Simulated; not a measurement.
C12H10O4Zr⁻, that is ZrCp2(ox) with one electron more, relaxed as a doublet with UKS PBE-D4/def2-SVP, starting from the PBE-D4/def2-SVP geometry of the neutral singlet. Force threshold 0.03 eV/Å.

In the def2 sets Zr takes a core potential; there is no spin–orbit coupling. The highest occupied level of the relaxed charge -1 doublet lies above zero (up to 0.80 eV). By energy differences its removal costs 1.47 eV (each at its own geometry, to the charge 0 singlet, at PBE0-D4/def2-TZVP). The relaxation made no stability test and no search for a lower SCF solution. No other spin state of charge -1 was run.

Start:

```csv
atom,x (Å),y (Å),z (Å)
Zr1,0.0420,0.0016,0.0277
C2,-2.2933,-0.9844,-0.1226
C3,-2.0745,-0.6582,1.2474
C4,-1.0478,-1.5197,1.7473
C5,-0.6242,-2.3622,0.6861
C6,-1.3811,-2.0238,-0.4790
H7,-3.0296,-0.5169,-0.7876
H8,-2.6063,0.1100,1.8247
H9,-0.6360,-1.5034,2.7639
H10,0.1758,-3.1110,0.7377
H11,-1.2950,-2.5006,-1.4645
C12,-0.6377,0.8549,-2.2580
C13,0.7870,0.8632,-2.2381
C14,1.2107,1.8330,-1.2814
C15,0.0493,2.4294,-0.7135
C16,-1.0963,1.8224,-1.3084
H17,-1.2706,0.2249,-2.8958
H18,1.4479,0.2195,-2.8332
H19,2.2497,2.0560,-1.0081
H20,0.0410,3.1947,0.0731
H21,-2.1432,2.0705,-1.0911
O22,0.8667,0.7858,1.7276
C23,2.1073,0.4370,2.1111
O24,2.6950,0.8445,3.0830
C25,2.7373,-0.6094,1.1032
O26,3.8349,-1.0866,1.2572
O27,1.8911,-0.8713,0.0917
```

Problem. Estimate the energy that the relaxation releases and the steps that it takes.

Solution. 0.28 eV, in 16 steps; 51 s on 2 threads of AMD EPYC 7R13 on a shared host and a share (18 GiB) of an NVIDIA H100 80GB HBM3. No frequencies were taken in this run, so the end may be a saddle point.

Problem. Does the start keep its bonding?

Solution. By distances, no bond broke or formed. The bond that changes most is Zr1–O22, from 2.05 to 2.15 Å (atoms count from 1).

Problem. Predict the relaxed structure.

Solution. 
Cartesian coordinates in Å:
```
Zr -0.0187 -0.0023 -0.0118
C -2.1291 -1.2387 -0.3987
C -2.1627 -0.8149 0.9751
C -1.1490 -1.5518 1.6678
C -0.4934 -2.4019 0.7409
C -1.0819 -2.2134 -0.5476
H -2.8185 -0.9124 -1.1854
H -2.8703 -0.1081 1.4253
H -0.8679 -1.4167 2.7193
H 0.3797 -3.0293 0.9580
H -0.8138 -2.7495 -1.4663
C -0.9827 1.1414 -1.9857
C 0.3527 0.7588 -2.3583
C 1.2514 1.5550 -1.5770
C 0.4893 2.4011 -0.7317
C -0.8977 2.1503 -0.9649
H -1.9067 0.7630 -2.4385
H 0.6358 0.0405 -3.1381
H 2.3453 1.4648 -1.5721
H 0.8974 3.0690 0.0377
H -1.7389 2.6652 -0.4830
O 0.7003 0.8300 1.8304
C 1.9249 0.5589 2.2438
O 2.4436 0.9890 3.2662
C 2.6953 -0.4114 1.2712
O 3.8406 -0.7770 1.5029
O 1.9749 -0.7595 0.2206
```
Bond lengths: 11 × C–C 1.42 to 1.58 Å; 10 × C–Zr 2.48 to 2.56 Å; 4 × C–O 1.22 to 1.32 Å; 2 × O–Zr 2.15 Å; 10 × C–H 1.10 Å.
